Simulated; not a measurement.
A set of 12 reactions (redistribution), with CCSD(T)/CBS values in kJ/mol:

```
                                                                                                   reaction     ΔE
                                                `CSB[SiH2]O` + `C=N[SiH2]Cl` → `C=N[SiH2][SiH2]O` + `CSBCl`   25.8
                `C[CH2][InH][SH]` + `C[N](C)[Ga]([NH2])[OH]` → `C[CH2][In]([SH])[N](C)C` + `[NH2][GaH][OH]`   15.1
`[SiH3]O[SiH]([SiH3])Cl` + `[NH2][Nb](=[O])([F])[Cl]` → `N[SiH]([SiH3])O[SiH3]` + `[O]=[Nb]([F])([Cl])[Cl]`   -6.8
`[NH2][Sc]([Cl])[O][SiH3]` + `[NH2][Ga]([NH2])[NH2]` → `[NH2][Sc]([NH2])[O][SiH3]` + `[NH2][Ga]([NH2])[Cl]`   33.5
          `[SiH3]O[SiH]([SiH3])Cl` + `F[SiH](S)[O][GaH2]` → `F[SiH]([SiH3])O[SiH3]` + `S[SiH](Cl)[O][GaH2]`   15.5
                                                  `N[SiH](S)I` + `OCOC[SiH3]` → `O[SiH](S)I` + `NCOC[SiH3]`  -40.5
                                            `N[SiH](S)I` + `C[Si]1(Cl)CO1` → `C[SiH](N)S` + `Cl[Si]1(I)CO1`   23.8
                                             `CSB[SiH2]O` + `Cl[CH2][GeH3]` → `CS[BH][GeH3]` + `O[SiH2]CCl`  -37.1
                             `OB(O[SiH3])O[SiH3]` + `[F][InH][SH]` → `FB(O[SiH3])O[SiH3]` + `[OH][InH][SH]`   23.7
            `[OH][Ge]([F])([F])[Cl]` + `[F][Ga]([Cl])[Br]` → `[OH][Ge]([F])([Cl])[Cl]` + `[F][Ga]([F])[Br]`   30.4
                          `[OH][AlH][CH2][GaH2]` + `NCO[SiH2]F` → `[OH][AlH][CH2]O[SiH2]F` + `N[CH2][GaH2]`  123.6
                        `[SiH3]C[Te][SiH3]` + `[F][GeH2][CH2]Cl` → `[SiH3][Te]CCl` + `[F][GeH2][CH2][SiH3]`   -5.7
```

Program: an electronic-structure code. Geometries: PBE0-D4/def2-TZVP. ΔE: electronic, gas phase. CCSD(T)/CBS is the MP2 limit (def2-TZVPP, def2-QZVPP) plus CCSD(T) − MP2 in def2-TZVPP, frozen cores. Functionals use def2-TZVPP. B3LYP here is the variant with VWN-RPA as its local correlation; programs differ in this. def2 core potentials past Kr. For Br, Ga, Ge, I, In, Nb, Sc, Te outer-core shells are correlated without core-valence functions, which leaves a few kJ/mol of doubt a bond. Scalar relativity is left out up to krypton. One conformer a species, not always the lowest. Close contacts that the SMILES don't draw, and that count in the energies: Ga···S 2.65 Å in `F[SiH](S)[O][GaH2]`; Ga···O 2.25 Å in `[OH][AlH][CH2][GaH2]`.

Task: Give the mean, mean absolute and largest difference (level minus CCSD(T)/CBS, kJ/mol) for: PBE-D4, r2SCAN-D4, B3LYP-D4, ωB97X-V, ωB97M-V, B2PLYP, PBE, r2SCAN, HF/def2-TZVPP, SCS-MP2/def2-TZVPP, HF/def2-QZVPP, MP2/def2-QZVPP, SCS-MP2/def2-QZVPP, HF/CBS(def2). (An estimate is asked.)

Result: The calculation gave: 
| level | mean | mean absolute | largest |
| --- | --- | --- | --- |
| PBE-D4 | -0.8 | 4.5 | -12.2 |
| r2SCAN-D4 | 0.9 | 3.5 | 6.6 |
| B3LYP-D4 | -1.1 | 3.8 | -9.2 |
| ωB97X-V | 0.2 | 2.5 | 5.5 |
| ωB97M-V | 0.4 | 2.0 | -5.7 |
| B2PLYP | -1.6 | 2.4 | -5.3 |
| PBE | -1.5 | 4.3 | -11.7 |
| r2SCAN | 0.8 | 3.5 | 6.5 |
| HF/def2-TZVPP | 0.2 | 6.2 | -21.7 |
| SCS-MP2/def2-TZVPP | -1.0 | 2.2 | -5.6 |
| HF/def2-QZVPP | -0.2 | 6.6 | -23.0 |
| MP2/def2-QZVPP | -0.8 | 1.9 | -6.7 |
| SCS-MP2/def2-QZVPP | -1.2 | 1.6 | -5.0 |
| HF/CBS(def2) | -0.3 | 6.7 | -23.2 |

The largest T1 diagnostic in the set is 0.022, for `[NH2][Nb](=[O])([F])[Cl]` (customary mark 0.02).

CCSD(T)/CBS is a level of theory with its own doubt, and the functionals carry their triple-zeta basis error, so these figures describe this set and don't rank the functionals.

Wall times of runs on species here (4 to 19 atoms): PBE-D4/def2-TZVPP single point (45 runs), 0.9 to 20 s each on 2 to 4 threads, plus one NVIDIA H100 GPU for 4 of the runs; B3LYP-D4/def2-TZVPP single point (45 runs), 1.9 to 15 s each on 2 to 4 threads, plus one NVIDIA H100 GPU for 4 of the runs; wB97X-V/def2-TZVPP single point (45 runs), 2.6 to 16 s each on 2 to 4 threads, plus one NVIDIA H100 GPU for 4 of the runs; wB97M-V/def2-TZVPP single point (45 runs), 3.3 to 19 s each on 2 to 4 threads, plus one NVIDIA H100 GPU for 4 of the runs; PBE0-D4/def2-TZVP relaxation (45 runs), 12 s to 4.1 min each on 2 to 4 threads, plus one NVIDIA H100 GPU for 4 of the runs; PBE0-D4/def2-TZVP vibrational analysis (33 runs), 22 s to 4.4 min each on 2 to 4 threads. They ran on various AMD EPYC, Arm Neoverse and Intel Xeon processors (where recorded). Some hosts and some GPUs were shared, and the program was a development build.
